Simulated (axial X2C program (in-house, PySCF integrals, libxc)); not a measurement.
## ThBr: from the spin-free to the two-component result

All values were computed with an in-house all-electron X2C program for linear molecules (integrals from PySCF). Spin-free means the one-electron spin-free X2C Hamiltonian; two-component (2c) means X2C with spin–orbit coupling and atomic mean-field two-electron Coulomb and Gaunt terms, so the difference of the two also holds small scalar two-electron terms. Basis: Th dyall-cv3z [15s17p12d8f5g], Br dyall-cv3z [8s9p6d4f1g] (cores contracted in-house); Gaussian nuclei, density fitting, unrestricted open shells. Masses: Th 232.038 u, Br 78.918 u.

Spin-free state: M_S = 1/2, Λ = 2 (beyond evenly filled blocks: δ+α); fragments Th + Br.

| level | Re (Å) | ωe (cm⁻¹) | De (eV) | μ (D) |
| --- | --- | --- | --- | --- |
| PBEsol | 2.631 | 232.0 | 5.093 | -1.72 |
| BHandHLYP | 2.681 | 225.9 | 4.360 | -2.46 |

Dipoles are positive if Br is the positive end.

**Question.** Within this multiplet, which Ω should lie lowest by the rule for regular and inverted multiplets?

**Answer.** The open δ shell holds one electron, so the multiplet is regular: Ω = Λ − 1/2 = 3/2. The PBE0 2c search agrees.

Two-component determinant lowest at the distance of the search:

Ω = 3/2 (⟨Sz⟩ = -0.43, ⟨Lz⟩ = 1.93 at PBEsol); fragments Th + Br.

| level | Re (Å) | ωe (cm⁻¹) | De (eV) | μ (D) |
| --- | --- | --- | --- | --- |
| PBEsol | 2.632 | 232.2 | 5.057 | -1.72 |
| BHandHLYP | 2.694 | 219.8 | n/a | -2.22 |

**Question.** From the two tables, how do the constants change at the PBEsol level (2c against spin-free)?

**Answer.** At the PBEsol level Re goes up by 0.001 Å and ωe is unchanged to within 0.2 cm⁻¹; De changes by -0.036 eV.

One determinant describes the state; a PBE0 search over occupations chose it and may have missed a lower one. Dissociation energies refer to the lowest single-determinant-based atoms at the same level and basis. De is not given where an atomic determinant may have missed its ground term or J level, or where the truncated virtual space spoils (T). Density functionals use the spin component along the axis (collinear). PBE0 can misorder states that lie within some tenths of an eV, so this need not be the ground state of the molecule. The nearest other spin-free determinant of the search, M_S = 3/2, Λ = 0, lies 0.04 eV up at the distance of the search. Without a current term, density functionals place determinants with orbital angular momentum somewhat too high. Some points did not converge and are left out. The determinant is spin-polarised beyond a pure state at some levels (its spin-free form has ⟨S²⟩ too high), which makes Re and μ there less reliable.

Run times: 4 timed runs behind this (inputs of 2 atoms) took 13 to 41 s of wall time each, on 2 threads of Arm Neoverse V1. The hosts were shared with other jobs, which can slow a run.
